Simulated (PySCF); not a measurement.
What settings do to a single point of [ReF6]+

The sound run of [ReF6]+ (singlet) uses PySCF 2.14.0, RKS TPSS, Re def2-SVP with ECP60, F def2-SVP; non-relativistic Hamiltonian with scalar-relativistic core potentials where named; density fitting; no spin-orbit coupling, grid (50, 194), threshold 1e-8 Eh and 55 cycles, at the relaxed geometry:

```xyz
7

Re    0.0000    0.0000    0.0000
F     0.0000    0.0000    1.8175
F     0.0000    0.0000   -1.8175
F     1.8175    0.0000    0.0000
F     0.0000    1.8175    0.0000
F    -1.8175    0.0000    0.0000
F     0.0000   -1.8175    0.0000
```

There Re1 has a Mulliken charge of 1.80 e and the dipole about the centre of mass is 0.00 D. Each run below changes one thing and starts from free metal ions and neutral atoms unless it says otherwise; with 55 cycles, smearing, a level shift and second-order steps follow where DIIS fails, and their cycles count. Energy shifts count from the sound run.

```csv
change,outcome,cycles,energy shift (eV),largest force component (eV/Å),charge on Re1 (e),dipole about the centre of mass (D)
threshold 1e-05,converged,7,0.0000,0.00,1.80,0.00
start from a density of up to 30 smeared cycles (not counted),converged,7,0.0000,0.00,1.80,0.00
```

Question: One further run converged with energy shift (eV) 0.48, largest force component (eV/Å) 0.03, charge on Re1 (e) 1.80, dipole about the centre of mass (D) 0.00. Which change was it?
A. cycle limit 3
B. F5 put 0.5 Å from Re1, limit 79 cycles
C. grid (30, 86)

Answer: C.

Question: And the other changes listed?

Answer: 
```csv
change,outcome,cycles,energy shift (eV),largest force component (eV/Å),charge on Re1 (e),dipole about the centre of mass (D)
cycle limit 3,not converged,3,–,–,–,–
"F5 put 0.5 Å from Re1, limit 79 cycles",converged,10,1051.51,6091.46,0.46,5.80
```

Unsound on purpose, so not properties of the compound: F5 put 0.5 Å from Re1, limit 79 cycles.

Forces carry noise of the integration grid, about 0.01 to 0.03 eV/Å.

No frequency check is given that shows the relaxed geometry to be a minimum.

Timing: 7 timed runs behind this (inputs of 7 atoms; 1 unconverged or failed) lasted 1.7 to 31 s of wall time each (median 6.4 s), on 2 threads of Arm Neoverse V1. The hosts were shared with other jobs, which can slow a run.
